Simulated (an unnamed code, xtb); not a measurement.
Final energies of ZnBr2 (drawn as [Br][Zn][Br]), multiplicity 1 in kcal/mol relative to the start "every atom displaced at random, sigma 0.30 A", each level at its own relaxed geometry (xtb for GFN2-xTB, else the unnamed code in def2-TZVP; the unnamed code runs restricted). An optimiser finds the nearest stationary point, so a lower structure may exist.

The structure taken as zero, at PBE0/def2-TZVP:

```xyz
3

Zn     0.0000     0.0000     0.0000
Br    -0.2934     1.5446    -1.5757
Br     0.2934    -1.5446     1.5756
```
Charge 0, spin multiplicity 1.

Some of these ends are very flat (a mode under 20 cm⁻¹), so their symmetry is not resolved and earns no star.

```tsv
start	ends at PBE0 as	GFN2-xTB	PBE	PBE0
every atom displaced at random, sigma 0.30 A	same bonds (D∞h)	0.0	0.0	0.0
positions of Zn1 and Br3 exchanged	lost Zn–Br; formed Br–Br (bonds: 1 Br–Br, 1 Br–Zn) (C∞v)	34.3	63.1	74.9
```
